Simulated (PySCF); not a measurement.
## L and K shells in Ti(C5H4Me)F3

Compound: Ti(C5H4Me)F3, C6H7F3Ti (singlet state).
Bonds: Ti1–C2, Ti1–C4, Ti1–C5, Ti1–C6, Ti1–C7, Ti1–F15, Ti1–F16, Ti1–F17, C2–C3, C2–C4, C2–C7, C4–C5, C5–C6, C6–C7. Hydrogens: H8, H9, H10 on C3; H11 on C4; H12 on C5; H13 on C6; H14 on C7.

Method used: delta-SCF UKS SCAN, pcX-2 on the ionised atom (unc-x2c-TZVPall on a metal), pcseg-1 elsewhere, spin-free X2C in PySCF. Vertical ΔSCF values, vacuum level as zero. 2p3/2 and 2p1/2 are the ΔSCF energy of one spin-free 2p hole plus the eigenvalues of a spin–orbit and ligand-field matrix of the shell. The splitting includes the ligand field, and 2p3/2 is the mean of two sublevels.

```tsv
atom	mean of the 2p shell (eV)	splitting (eV)
Ti1	465.478	5.718
```

Task: Where do the two lines of each doublet lie?

Result: 2p3/2 = mean − splitting/3 and 2p1/2 = mean + 2 × splitting/3:

```
atom                     environment  2p3/2 (eV)  2p1/2 (eV)
 Ti1  titanium bonded to 5 C and 3 F      463.57      469.29
```

Task: And the 1s levels of the other atoms?

Result: C4/C7 (carbon bonded to 2 C, Ti and H) 290.93 eV; C5/C6 (carbon bonded to 2 C, Ti and H) 290.97 eV; C2 (carbon bonded to 3 C and Ti) 291.12 eV; C3 (carbon bonded to C and 3 H) 291.30 eV; F15/F16/F17 (fluorine bonded to Ti) 690.98 eV.

One atom of each set of topologically equivalent atoms was ionised and stands for the set; in this conformer not all members are related by symmetry, and their own values weren't computed. The unrestricted hole states depart most from a pure doublet (⟨S²⟩ = 0.75; over 0.85 named) for Ti 2p3/2 of Ti1 (0.96), which makes this value less certain. Satellites of the metal's 2p lines aren't described. Isolated species at its PBE0-D3(BJ)/def2-SVP geometry, gas phase. Metal 2p energies of this one-determinant scheme are less reliable than its 1s energies.

Time: 70 s wall, 3.2 min CPU; peak memory 1.2 GiB. Hardware: 2 threads, AMD EPYC 7R43 (x86_64), shared host.
